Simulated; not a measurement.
All-electron atom: O2+ in [He] 2s2 2p2 (the NIST ground configuration). Calculated with a radial shooting solver on a logarithmic mesh with Libxc functionals: non-relativistic Kohn-Sham, BLYP, spin-polarised, spherical densities, point nucleus; open shells are filled with parallel spins first.

Radial electron density D(r) = 4 pi r^2 rho(r):

r (bohr)  D(r) (e/bohr)    spin D(r)
0.007665         0.2071  -0.00000922
0.008505         0.2515   -0.0000105
0.009437         0.3051   -0.0000118
0.01047          0.3695   -0.0000127
0.01153          0.4401   -0.0000131
0.01279          0.5310   -0.0000125
0.01419          0.6393   -0.0000101
0.01562          0.7570  -0.00000512
0.01733          0.9068   0.00000484
0.01923           1.083    0.0000223
0.02134           1.289    0.0000513
0.02349           1.509    0.0000935
0.02607           1.783     0.000164
0.02892           2.097     0.000274
0.03184           2.425     0.000425
0.03533           2.824     0.000669
0.0392            3.268      0.00103
0.04349           3.757      0.00157
0.04788           4.245      0.00229
0.05312           4.808      0.00341
0.05895           5.396      0.00503
0.06489           5.950      0.00715
0.072             6.545       0.0104
0.07989           7.112       0.0150
0.08864           7.627       0.0214
0.09758           8.029       0.0295
0.1083            8.358       0.0415
0.1201            8.547       0.0579
0.1322            8.577       0.0781
0.1467            8.436        0.107
0.1628            8.110        0.145
0.1807            7.608        0.194
0.1989            7.010        0.252
0.2207            6.257        0.330
0.2448            5.450        0.425
0.2695            4.715        0.531
0.2991            3.994        0.666
0.3318            3.411        0.821
0.3682            3.014        0.993
0.4053            2.830         1.16
0.4497            2.824         1.36
0.499             2.984         1.54
0.5493            3.231         1.70
0.6095            3.533         1.83
0.6763            3.795         1.91
0.7504            3.946         1.92
0.826             3.943         1.87
0.9166            3.767         1.75
1.017             3.422         1.56
1.119             2.985         1.35
1.242             2.436         1.10
1.378             1.871        0.845
1.529             1.347        0.612
1.684            0.9348        0.430
1.868            0.5861        0.274
2.073            0.3393        0.163
2.282            0.1898       0.0935
2.532           0.09235       0.0471
2.809           0.04046       0.0215
3.117           0.01575      0.00881
3.431          0.005878      0.00345
3.807          0.001768      0.00110

D(r) has 2 maxima, at r = 0.128, 0.787 bohr, and minima at 0.429 bohr, inside which lie 2.18 electrons.

Run time: the run behind this took 0.07 s of wall time on one thread (processor not recorded).
